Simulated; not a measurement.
Values are calculated unless marked as measured or tabulated.
All-electron atom: Np II in [Rn] 5f4 7s1 7p1 (not the ground configuration).

Code: a radial shooting solver on a logarithmic mesh with Libxc functionals. Model: scalar-relativistic Kohn-Sham, r2SCAN, spin-polarised, spherical densities, finite nucleus; open shells are filled with parallel spins first (spin-orbit coupling, left out, can overturn this in heavy ions); meta-GGA in the generalised Kohn-Sham scheme; Fermi nuclear charge, rms radius 5.7436 fm.

Energy parts (hartree):
total: -28751.4709
kinetic: 33922.7119
electron-nucleus: -72845.4109
Hartree: 10652.4317
exchange-correlation: -481.2036

Orbitals (lengths in bohr, moments of r in powers of bohr; <r^-3> diverges for s and p1/2; r(max) is where P^2 peaks):
orbital	occ.	eigenvalue (hartree)	<r^2>	<r^-3>	r(max)
1s up	1	-4379.302	0.0002541	-	0.007970
1s down	1	-4379.301	0.0002541	-	0.007970
2s down	1	-823.9078	0.003788	-	0.04750
2s up	1	-823.9077	0.003788	-	0.04750
2p up	3	-682.3044	0.003406	49760	0.04070
2p down	3	-682.3043	0.003406	49760	0.04070
3s up	1	-209.6086	0.02423	-	0.1345
3s down	1	-209.5882	0.02423	-	0.1344
3p up	3	-170.2615	0.02610	12150	0.1375
3p down	3	-170.2403	0.02609	12150	0.1374
3d up	5	-136.5100	0.02178	1333	0.1126
3d down	5	-136.4939	0.02178	1333	0.1126
4s up	1	-54.35401	0.1116	-	0.2993
4s down	1	-54.34346	0.1116	-	0.2994
4p up	3	-41.45807	0.1304	3212	0.3202
4p down	3	-41.45077	0.1305	3210	0.3202
4d up	5	-28.57921	0.1424	322.3	0.3233
4d down	5	-28.57041	0.1424	322.1	0.3233
4f up	7	-15.02663	0.1412	72.17	0.2810
4f down	7	-15.00890	0.1411	72.15	0.2811
5s up	1	-12.47679	0.4802	-	0.6224
5s down	1	-12.41592	0.4777	-	0.6212
5p up	3	-8.49255	0.6102	755.7	0.6910
5p down	3	-8.40625	0.6061	764.2	0.6893
5d up	5	-4.28644	0.8470	62.42	0.7793
5d down	5	-4.17478	0.8418	63.30	0.7769
6s up	1	-2.24075	2.296	-	1.320
6s down	1	-2.13865	2.359	-	1.327
6p up	3	-1.25637	3.457	127.5	1.568
6p down	3	-1.18236	3.520	121.3	1.582
5f up	4	-0.51335	2.272	6.403	1.017
7s up	1	-0.42405	14.76	-	3.262
5f down	0	-0.39303	2.359	6.326	1.014
6d up	0	-0.37343	9.069	5.161	2.229
6d down	0	-0.28887	8.729	5.574	2.172
7p up	1	-0.25562	23.39	15.49	4.133

The highest occupied level is 7p up at -6.956 eV. The configuration is held as typed, so some empty levels lie below it. The electron density at the nucleus is 7.464e+06 e/bohr^3 (large components only).

Cost: the calculation behind this took 0.43 s of wall time on one thread (processor not recorded).
